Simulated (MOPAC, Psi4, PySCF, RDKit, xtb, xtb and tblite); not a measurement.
Two geometries of SMILES c1coc(-c2cccs2)c1 (C₈H₆OS), relaxed at GFN2-xTB with one dihedral held; other torsions can differ between them too.

Structure A

```
16

C      2.8745    -0.0985     0.9156
C      2.8529     0.5296    -0.2902
O      1.5987     0.6242    -0.7558
C      0.7877     0.0444     0.1586
C     -0.6493     0.0242    -0.0641
C     -1.5985     0.7991     0.5314
C     -2.9115     0.4750     0.1262
C     -2.9439    -0.5503    -0.7613
S     -1.3749    -1.1458    -1.1266
C      1.5275    -0.4133     1.2131
H      3.7332    -0.3121     1.5183
H      3.6331     0.9423    -0.8986
H     -1.3615     1.5815     1.2300
H     -3.7881     0.9856     0.4824
H     -3.7965    -0.9996    -1.2304
H      1.1543    -0.9146     2.0825
```

Structure B

```
16

C     -2.8759    -0.1143     0.8875
C     -2.7979     0.5665    -0.2890
O     -1.5263     0.6439    -0.7142
C     -0.7606     0.0028     0.1999
C      0.6561    -0.0703    -0.0012
C      1.3919     0.4406    -1.0372
C      2.7702     0.1805    -0.9101
C      3.0709    -0.5213     0.2130
S      1.6731    -0.8835     1.1478
C     -1.5528    -0.4842     1.2114
H     -3.7607    -0.3258     1.4519
H     -3.5464     1.0283    -0.9019
H      0.9490     0.9811    -1.8538
H      3.5061     0.5025    -1.6251
H      4.0304    -0.8525     0.5566
H     -1.2201    -1.0330     2.0686
```

**Question.** Which is lower in energy at the level B3LYP-D3(BJ)/def2-SVP // GFN2-xTB (Psi4), and by how much?

**Answer.** B is lower, by 18.83 kJ/mol (dihedral O3–C4–C5–S9: 80° in A, 180° in B).

E(B) − E(A) in kJ/mol at the other levels, on the same two geometries: GFN2-xTB (xtb and tblite) -21.81; MMFF94 // GFN2-xTB (RDKit) -23.26; B3LYP/def2-SVP // GFN2-xTB (Psi4) -17.65; PBE/def2-SVP // GFN2-xTB (Psi4) -19.24; PBE-D3(BJ)/def2-SVP // GFN2-xTB (Psi4) -19.79; UFF // GFN2-xTB (RDKit) -32.02; AM1, restricted, heats of formation // GFN2-xTB (MOPAC) -10.11; PM6, restricted, heats of formation // GFN2-xTB (MOPAC) -5.92; GFN1-xTB // GFN2-xTB (xtb) -23.08; restricted B3LYP/6-31G*, spherical d, density fitting // GFN2-xTB (PySCF) -16.19; restricted LDA (SVWN5)/6-31G*, spherical d, density fitting // GFN2-xTB (PySCF) -20.61; restricted M06-2X/6-31G*, spherical d, density fitting // GFN2-xTB (PySCF) -14.87; restricted B3LYP/6-311+G**, spherical d, density fitting // GFN2-xTB (PySCF) -13.67.
